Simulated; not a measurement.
Values are calculated unless marked as measured or tabulated.
Species: Ru12+. Configuration: [Ar] 3d10 4s2 4p2.

Code: a radial shooting solver on a logarithmic mesh with Libxc functionals. Model: Dirac Kohn-Sham, relativistic LDA (MacDonald-Vosko exchange, VWN5 correlation), spin-unpolarised, spherical densities, finite nucleus; open shells fill j = l - 1/2 first; Fermi nuclear charge, rms radius 4.4809 fm.

Energy parts (eV):
part                       energy
total                 -121747.990
kinetic                126432.123
electron-nucleus      -286352.271
Hartree                 41303.193
exchange-correlation    -3131.035

Orbitals (lengths in bohr, moments of r in powers of bohr; r(90%) holds 90 % of the orbital's charge):
| orbital | occ. | eigenvalue (eV) | <1/r> | r(90%) | small-component weight |
|---|---|---|---|---|---|
| 1s1/2 | 2 | -22062.07 | 45.71 | 0.0601 | 2.57e-02 |
| 2s1/2 | 2 | -3392.363 | 10.47 | 0.225 | 5.32e-03 |
| 2p1/2 | 2 | -3159.282 | 10.46 | 0.203 | 5.34e-03 |
| 2p3/2 | 4 | -3029.309 | 9.908 | 0.209 | 5.15e-03 |
| 3s1/2 | 2 | -797.1160 | 3.637 | 0.592 | 1.47e-03 |
| 3p1/2 | 2 | -705.9754 | 3.547 | 0.594 | 1.42e-03 |
| 3p3/2 | 4 | -683.5474 | 3.415 | 0.608 | 1.37e-03 |
| 3d3/2 | 4 | -521.2860 | 3.250 | 0.598 | 1.26e-03 |
| 3d5/2 | 6 | -516.8450 | 3.215 | 0.603 | 1.25e-03 |
| 4s1/2 | 2 | -292.4412 | 1.524 | 1.31 | 4.54e-04 |
| 4p1/2 | 2 | -261.3916 | 1.449 | 1.36 | 4.21e-04 |
| 4p3/2 | 0 | -256.4348 | 1.414 | 1.39 | 4.11e-04 |
| 4d3/2 | 0 | -205.1202 | 1.270 | 1.52 | 3.47e-04 |
| 4d5/2 | 0 | -204.2363 | 1.263 | 1.53 | 3.44e-04 |
| 5s1/2 | 0 | -149.5443 | 0.8290 | 2.35 | 2.11e-04 |

The highest occupied level is 4p1/2 at -261.39 eV. The electron density at the nucleus is 1.09e+05 e/bohr^3. For comparison, the ionisation energy in NIST's Atomic Spectra Database is 271 eV (theoretical). In exact Kohn-Sham theory the highest level is minus the ionisation energy, but local and semilocal functionals leave it too shallow, through self-interaction and a potential that decays too fast; potentials with the right tail come closer. The density falls to 0.001 e/bohr^3 at r = 2.03 bohr.

Beside tabulated values, note that spin-unpolarised runs miss the spin-polarisation part of the exchange energy of open shells.

Time and hardware: the run behind this took 0.1 s (wall time) on one thread (processor not recorded).
